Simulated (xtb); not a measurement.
xtb input (GFN1-xTB):

```bash
xtb mol.xyz --gfn 1 --sp --chrg 0 --uhf 0
```
mol.xyz:
```
15

F     -2.66562461    -0.25989536     0.61891449
C     -1.52099583    -0.35208718    -0.13725476
C     -0.62795023    -1.51566396     0.31483191
C      0.82458309    -1.05002657     0.14419751
F      1.53596995    -1.85517778    -0.68018959
F      1.47402617    -1.01287857     1.33454533
C      0.74687818     0.39689293    -0.43705694
F      1.75400830     1.18693137    -0.05147842
F      0.73750499     0.32300522    -1.79214310
C     -0.64328672     0.89412868     0.02242028
F     -0.56827008     1.25470402     1.32665027
F     -1.07263255     1.95549188    -0.68702087
H     -1.81195422    -0.43423731    -1.18546488
H     -0.80962260    -1.70966514     1.37086440
H     -0.80863407    -2.42518839    -0.25173074
```

End of the output:

```
         :::::::::::::::::::::::::::::::::::::::::::::::::::::
         ::                     SUMMARY                     ::
         :::::::::::::::::::::::::::::::::::::::::::::::::::::
         :: total energy             -48.191639665449 Eh    ::
         :: gradient norm              0.034694877243 Eh/a0 ::
         :: HOMO-LUMO gap              9.336978697886 eV    ::
         ::.................................................::
         :: SCC energy               -48.347822854348 Eh    ::
         :: -> electrostatic           0.141358590607 Eh    ::
         :: repulsion energy           0.162255020873 Eh    ::
         :: dispersion energy         -0.006071831975 Eh    ::
         :: halogen bond corr.         0.000000000000 Eh    ::
         :: add. restraining           0.000000000000 Eh    ::
         :: total charge              -0.000000000000 e     ::
         :::::::::::::::::::::::::::::::::::::::::::::::::::::

           -------------------------------------------------
          |                Property Printout                |
           -------------------------------------------------

    * Orbital Energies and Occupations

         #    Occupation            Energy/Eh            Energy/eV
      -------------------------------------------------------------
         1        2.0000           -0.9308410             -25.3295
       ...           ...                  ...                  ...
        24        2.0000           -0.6052141             -16.4687
        25        2.0000           -0.5983937             -16.2831
        26        2.0000           -0.5977653             -16.2660
        27        2.0000           -0.5954342             -16.2026
        28        2.0000           -0.5908597             -16.0781
        29        2.0000           -0.5863325             -15.9549
        30        2.0000           -0.5848913             -15.9157
        31        2.0000           -0.5814180             -15.8212
        32        2.0000           -0.5777549             -15.7215
        33        2.0000           -0.5585233             -15.1982
        34        2.0000           -0.5445056             -14.8168
        35        2.0000           -0.5372491             -14.6193
        36        2.0000           -0.5133488             -13.9689 (HOMO)
        37                         -0.1702211              -4.6320 (LUMO)
        38                         -0.1643392              -4.4719
        39                         -0.1545666              -4.2060
        40                         -0.1167660              -3.1774
        41                         -0.1128714              -3.0714
        42                         -0.0941666              -2.5624
        43                         -0.0868752              -2.3640
        44                         -0.0809386              -2.2025
        45                         -0.0577403              -1.5712
        46                         -0.0273310              -0.7437
        47                          0.0120581               0.3281
       ...                                ...                  ...
        54                          0.3103514               8.4451
      -------------------------------------------------------------
                  HL-Gap            0.3431277 Eh            9.3370 eV
             Fermi-level           -0.3417850 Eh           -9.3004 eV

  Mulliken/CM5 charges         n(s)   n(p)   n(d)
     1F    -0.24761 -0.27420   1.825  5.423  0.000
     2C     0.20086  0.16730   1.052  2.748  0.000
     3C    -0.11257 -0.20696   1.052  3.060  0.000
     4C     0.43380  0.46593   1.054  2.512  0.000
     5F    -0.23567 -0.25859   1.820  5.416  0.000
     6F    -0.23685 -0.26016   1.820  5.416  0.000
     7C     0.41911  0.46048   1.051  2.530  0.000
     8F    -0.20847 -0.23015   1.811  5.398  0.000
     9F    -0.24301 -0.26555   1.822  5.421  0.000
    10C     0.42285  0.45963   1.048  2.529  0.000
    11F    -0.23583 -0.25822   1.820  5.416  0.000
    12F    -0.22572 -0.24818   1.816  5.410  0.000
    13H     0.07360  0.13602   0.926  0.000  0.000
    14H     0.10464  0.16435   0.895  0.000  0.000
    15H     0.09087  0.14830   0.909  0.000  0.000

Wiberg/Mayer (AO) data.
largest (>0.10) Wiberg bond orders for each atom

 ---------------------------------------------------------------------------
     #   Z sym  total        # sym  WBO       # sym  WBO       # sym  WBO
 ---------------------------------------------------------------------------
     1   9 F    1.027 --     2 C    0.932
     2   6 C    3.894 --     3 C    0.986    13 H    0.959    10 C    0.944
                             1 F    0.932
     3   6 C    3.983 --     2 C    0.986    15 H    0.970     4 C    0.967
                            14 H    0.964
     4   6 C    3.822 --     3 C    0.967     5 F    0.939     6 F    0.937
                             7 C    0.905
     5   9 F    1.057 --     4 C    0.939
     6   9 F    1.054 --     4 C    0.937
     7   6 C    3.827 --     8 F    0.965     9 F    0.930    10 C    0.911
                             4 C    0.905
     8   9 F    1.085 --     7 C    0.965
     9   9 F    1.043 --     7 C    0.930
    10   6 C    3.829 --    12 F    0.946     2 C    0.944    11 F    0.937
                             7 C    0.911
    11   9 F    1.049 --    10 C    0.937
    12   9 F    1.066 --    10 C    0.946
    13   1 H    1.010 --     2 C    0.959
    14   1 H    0.996 --     3 C    0.964
    15   1 H    0.997 --     3 C    0.970
 ---------------------------------------------------------------------------

Topologies differ in total number of bonds
Writing topology from bond orders to xtbtopo.mol

 dipole moment from electron density (au)
     X       Y       Z
  -0.5969  -1.0297  -0.3721  total (Debye):    3.170

           -------------------------------------------------
          | TOTAL ENERGY              -48.191639665449 Eh   |
          | GRADIENT NORM               0.034694877243 Eh/α |
          | HOMO-LUMO GAP               9.336978697886 eV   |
           -------------------------------------------------

------------------------------------------------------------------------
------------------------------------------------------------------------
 total:
 SCF:
Note: The following floating-point exceptions are signalling: IEEE_DENORMAL
normal termination of xtb
```
